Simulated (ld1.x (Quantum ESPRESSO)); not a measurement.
## Pseudopotential generation for Tb (Z = 65): TM, PBE, scalar-relativistic.

terbium (Tb), norm-conserving Troullier–Martins (Kleinman–Bylander form), made with ld1.x (Quantum ESPRESSO) 7.5 (PBE, scalar-relativistic). Core [Kr] 4d10, reference 4f9 5s2 5p6 5d0 6s1 6p1. Waves: 5s (bound): rc 1.95 bohr; 5p (bound): rc 1.50 bohr; 5d (bound, empty): rc 2.90 bohr; 4f (bound): rc 0.75 bohr. Local part: all-electron potential smoothed inside 1.35 bohr (lloc = -1). Core correction: a·sin(br)/r model core inside 0.60 bohr.

Occupied shells without a wave of their own: 6p, 6s. They enter only through the test configuration that unscreens the potential, and ld1.x also counts them in the model core charge.

All-electron outer shells of the reference configuration (PBE, scalar-relativistic, ld1.x):

```csv
shell,level (eV),outermost node (bohr),outermost maximum (bohr)
4p,-281.75,0.28,0.53
4d,-148.30,0.26,0.55
5s,-48.93,0.64,1.18
5p,-26.26,0.69,1.35
6s,-4.48,1.60,3.45
4f,-4.42,–,0.56
5d,-2.32,0.78,2.07
6p,-1.79,1.94,4.71
```

(1) Does the generator finish with these settings?

Results:

(1) No. ld1.x (Quantum ESPRESSO) 7.5 stopped with "run_pseudo: Errors in PS-KS equation": the pseudo-atom solver did not find the valence states with the expected number of nodes, which is the usual sign of a ghost state. Before that it printed "Warning: n=2, l=0 expected 1 nodes, found 2".

The calculation behind this lasted 2.2 s of wall time on one thread (processor not recorded).
